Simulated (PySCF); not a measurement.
Species: C3H8N2Si.
Numbering: `[H]/[N:6]=[CH:5]\[SiH2:4]/[CH:3]=[N:2]/[CH3:1]` (hydrogens: H7, H8, H9 on C1; H10 on C3; H11, H12 on Si4; H13 on C5; H14 on N6)

The same species was optimised twice, with GFN2-xTB and with PBE0-D3(BJ)/def2-SVP (PySCF), and the same property calculations (PySCF, gas phase) were run on both structures.

| coordinate | GFN2-xTB | PBE0-D3(BJ)/def2-SVP | change |
| --- | --- | --- | --- |
| C5=N6 (Å) | 1.258 | 1.273 | +0.015 |
| N2=C3 (Å) | 1.258 | 1.270 | +0.012 |
| Si4–C5 (Å) | 1.914 | 1.903 | -0.011 |
| C1–N2 (Å) | 1.427 | 1.435 | +0.008 |
| C3–Si4 (Å) | 1.887 | 1.889 | +0.002 |
| Si4–C5–N6 (°) | 129.2 | 127.0 | -2.2 |
| C3–Si4–C5 (°) | 106.5 | 108.6 | +2.1 |
| C1–N2–C3 (°) | 121.0 | 119.3 | -1.7 |
| N2–C3–Si4 (°) | 119.5 | 119.3 | -0.2 |
| N2–C3–Si4–C5 (°) | -100 | -98 | +2 |
| C3–Si4–C5–N6 (°) | -120 | -120 | 0 |

Rotational constants: A = 7669, B = 1183, C = 1094 MHz (GFN2-xTB) against A = 7818, B = 1170, C = 1089 MHz (PBE0-D3(BJ)/def2-SVP). Point groups within 0.08 Å: C1 and C1.

On the GFN2-xTB structure: lowest singlet, TDDFT (eV) 4.15 [CAM-B3LYP/def2-SVPD]; lowest triplet, Tamm–Dancoff (eV) 3.36 [CAM-B3LYP/def2-SVPD]; isotropic polarisability (au) 81.4 [CAM-B3LYP/def2-SVPD]; HOMO (eV) -8.30 [CAM-B3LYP/def2-SVPD]; LUMO (eV) -0.13 [CAM-B3LYP/def2-SVPD]; dipole (D) 2.52 [CAM-B3LYP/def2-SVPD]; HOMO (eV) -6.84 [PBE0/pcSseg-1]; LUMO (eV) -1.16 [PBE0/pcSseg-1]; dipole (D) 2.46 [PBE0/pcSseg-1]; GIAO shielding of C1 (ppm) 128.6 [PBE0/pcSseg-1]; GIAO shielding of N2 (ppm) -194.8 [PBE0/pcSseg-1]; GIAO shielding of C3 (ppm) 12.3 [PBE0/pcSseg-1]; GIAO shielding of Si4 (ppm) 400.7 [PBE0/pcSseg-1]; GIAO shielding of C5 (ppm) -3.1 [PBE0/pcSseg-1]; GIAO shielding of N6 (ppm) -192.7 [PBE0/pcSseg-1].

Question: What do these properties become on the PBE0-D3(BJ)/def2-SVP structure?

Answer: 
```json
{"property": "lowest singlet, TDDFT (eV)", "level": "CAM-B3LYP/def2-SVPD", "on GFN2-xTB": "4.15", "on PBE0-D3(BJ)/def2-SVP": "4.20", "change": "+0.05"}
{"property": "lowest triplet, Tamm–Dancoff (eV)", "level": "CAM-B3LYP/def2-SVPD", "on GFN2-xTB": "3.36", "on PBE0-D3(BJ)/def2-SVP": "3.40", "change": "+0.04"}
{"property": "isotropic polarisability (au)", "level": "CAM-B3LYP/def2-SVPD", "on GFN2-xTB": "81.4", "on PBE0-D3(BJ)/def2-SVP": "82.4", "change": "+1.0"}
{"property": "HOMO (eV)", "level": "CAM-B3LYP/def2-SVPD", "on GFN2-xTB": "-8.30", "on PBE0-D3(BJ)/def2-SVP": "-8.51", "change": "-0.21"}
{"property": "LUMO (eV)", "level": "CAM-B3LYP/def2-SVPD", "on GFN2-xTB": "-0.13", "on PBE0-D3(BJ)/def2-SVP": "-0.29", "change": "-0.16"}
{"property": "dipole (D)", "level": "CAM-B3LYP/def2-SVPD", "on GFN2-xTB": "2.52", "on PBE0-D3(BJ)/def2-SVP": "2.59", "change": "+0.07"}
{"property": "energy, GFN2-xTB geometry as zero (kcal/mol)", "level": "CAM-B3LYP/def2-SVPD", "on GFN2-xTB": "0.0", "on PBE0-D3(BJ)/def2-SVP": "-1.1", "change": "-1.1"}
{"property": "HOMO (eV)", "level": "PBE0/pcSseg-1", "on GFN2-xTB": "-6.84", "on PBE0-D3(BJ)/def2-SVP": "-7.06", "change": "-0.22"}
{"property": "LUMO (eV)", "level": "PBE0/pcSseg-1", "on GFN2-xTB": "-1.16", "on PBE0-D3(BJ)/def2-SVP": "-1.33", "change": "-0.17"}
{"property": "dipole (D)", "level": "PBE0/pcSseg-1", "on GFN2-xTB": "2.46", "on PBE0-D3(BJ)/def2-SVP": "2.54", "change": "+0.08"}
{"property": "energy, GFN2-xTB geometry as zero (kcal/mol)", "level": "PBE0/pcSseg-1", "on GFN2-xTB": "0.0", "on PBE0-D3(BJ)/def2-SVP": "-1.2", "change": "-1.2"}
{"property": "GIAO shielding of C1 (ppm)", "level": "PBE0/pcSseg-1", "on GFN2-xTB": "128.6", "on PBE0-D3(BJ)/def2-SVP": "126.1", "change": "-2.5"}
{"property": "GIAO shielding of N2 (ppm)", "level": "PBE0/pcSseg-1", "on GFN2-xTB": "-194.8", "on PBE0-D3(BJ)/def2-SVP": "-200.4", "change": "-5.6"}
{"property": "GIAO shielding of C3 (ppm)", "level": "PBE0/pcSseg-1", "on GFN2-xTB": "12.3", "on PBE0-D3(BJ)/def2-SVP": "8.6", "change": "-3.7"}
{"property": "GIAO shielding of Si4 (ppm)", "level": "PBE0/pcSseg-1", "on GFN2-xTB": "400.7", "on PBE0-D3(BJ)/def2-SVP": "396.3", "change": "-4.4"}
{"property": "GIAO shielding of C5 (ppm)", "level": "PBE0/pcSseg-1", "on GFN2-xTB": "-3.1", "on PBE0-D3(BJ)/def2-SVP": "-8.1", "change": "-5.0"}
{"property": "GIAO shielding of N6 (ppm)", "level": "PBE0/pcSseg-1", "on GFN2-xTB": "-192.7", "on PBE0-D3(BJ)/def2-SVP": "-197.4", "change": "-4.7"}
```

The heavy atoms differ by 0.024 Å rms after alignment. Among bonds between heavy atoms C5=N6 changes most (+0.015 Å). Changes are differences of the printed values. Neither structure is proved a minimum here.

Conformer computed: `[H]/[N:6]=[CH:5]\[SiH2:4]/[CH:3]=[N:2]/[CH3:1]`: N2–C3–Si4–C5 -98°, C3–Si4–C5–N6 -120°.

Wall-clock times with 14 atoms in the input: PBE0/pcSseg-1 NMR shielding (2 runs), 11 to 14 s each; PBE0-D3(BJ)/def2-SVP geometry optimisation, 26 s; TDDFT CAM-B3LYP/def2-SVPD (2 runs), 55 s to 1.8 min each. They ran on one thread of various Arm Neoverse processors. Each time covers all that its run computed. The hosts were shared, so the times are rough.
